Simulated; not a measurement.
Reactions of AlFH₄OSSi (`[F][Al]([SH])[O][SiH3]`).

Isolated molecules relaxed with PBE0-D4/def2-TZVP; ΔE leaves out vibrations. CCSD(T)/CBS adds triple-zeta CCSD(T) − MP2 to the extrapolated MP2 energy (def2 sets, frozen cores). This one scheme is used for every species. Functionals use def2-TZVPP. B3LYP here is the variant with VWN-RPA as its local correlation; programs differ in this. Each species was taken in one conformer, which may not be the lowest. Close contacts that the SMILES don't draw, and that count in the energies: H···Al 2.02 Å in `B[NH][Al]([F])[SH]`.

```csv
reaction,PBE0-D4 (kcal/mol),B3LYP-D4 (kcal/mol),PBE-D4 (kcal/mol),r2SCAN-D4 (kcal/mol),CCSD(T)/CBS(def2) (kcal/mol)
`[F][Al]([SH])[O][SiH3]` + NH₃ → `[NH2][Al]([SH])[O][SiH3]` + H–F,21.0,22.4,21.3,22.6,21.7
`[F][Al]([SH])[O][SiH3]` + `C[Si](C)(F)S` → `C[Si](F)([SiH3])S` + `C[O][Al]([F])[SH]`,47.5,49.9,44.3,50.6,52.8
`[F][Al]([SH])[O][SiH3]` + H₂S → `[SiH3][O][Al]([SH])[SH]` + H–F,14.4,17.6,14.6,16.9,16.3
`[F][Al]([SH])[O][SiH3]` + H–F → `[F][Al]([F])[O][SiH3]` + H₂S,-13.0,-16.1,-13.1,-15.3,-15.2
`[F][Al]([SH])[O][SiH3]` + NH₃ → `[NH2][Al]([F])[O][SiH3]` + H₂S,6.1,4.2,6.2,5.3,4.9
`[F][Al]([SH])[O][SiH3]` + `BN` → `B[NH][Al]([F])[SH]` + `O[SiH3]`,20.2,23.6,19.4,20.6,21.2
```

Largest T1 diagnostic: 0.013, for `B[NH][Al]([F])[SH]`.

Wall-clock times of runs on species here (2 to 12 atoms): PBE-D4/def2-TZVPP single point (14 runs), 0.2 to 4.9 s each; PBE0-D4/def2-TZVP vibrational analysis (12 runs), 1.2 s to 3 min each. They ran on 2 to 4 threads of various AMD EPYC, Arm Neoverse and Intel Xeon processors (where recorded). Some hosts were shared with other jobs. The program was a development build.
